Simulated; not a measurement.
Reactions of C2H7FOSi2, SMILES `C=C[SiH](F)O[SiH3]`.

Computed with an electronic-structure code on PBE0-D4/def2-TZVP structures; ΔE is electronic, products minus reactants. CCSD(T)/CBS is the MP2 limit (def2-TZVPP, def2-QZVPP) plus CCSD(T) − MP2 in def2-TZVPP, frozen cores. This one scheme is used for every species. For Ge, Se outer-core shells are correlated without core-valence functions, which leaves a few kJ/mol of doubt a bond. Scalar relativity is left out up to krypton. One conformer a species, not always the lowest.

Problem. Order these by ΔE at CCSD(T)/CBS, lowest first. (Estimate.)
A. `C=C[SiH](F)O[SiH3]` + GeH₄ → `C=C[SiH](F)[GeH3]` + silanol
B. `C=C[SiH](F)O[SiH3]` + `[NH2][GeH2][F]` → `C=C[NH][GeH2][F]` + `F[SiH2]O[SiH3]`
C. `C=C[SiH](F)O[SiH3]` → `C=CF` + `[SiH]O[SiH3]`
D. `C=C[SiH](F)O[SiH3]` + H₂Se → `F[SiH]([SeH])O[SiH3]` + ethylene
E. `C=C[SiH](F)O[SiH3]` → ethylene + `F[Si]O[SiH3]`
F. `C=C[SiH](F)O[SiH3]` + SiH₄ → `F[SiH]([SiH3])O[SiH3]` + ethylene
G. `C=C[SiH](F)O[SiH3]` + CH₃OH → `CO[SiH](F)O[SiH3]` + ethylene
H. `C=C[SiH](F)O[SiH3]` + H₂ → `C=C[SiH2]O[SiH3]` + H–F

Solution. G (-1.17 eV), D (-0.59 eV), F (+0.24 eV), B (+0.55 eV), A (+1.30 eV), H (+1.43 eV), E (+1.59 eV), C (+4.51 eV).

Largest T1 diagnostic: 0.014, for `[SiH]O[SiH3]`.

Wall-clock times of runs on species here: PBE0-D4/def2-TZVP vibrational analysis (18 runs), 0.15 s to 3.6 min each. They ran on 2 to 4 threads of AMD EPYC 7R13 or Arm Neoverse V1 (where recorded), plus one NVIDIA H100 GPU for 2 of the runs. Some shared hosts and GPUs; development build.
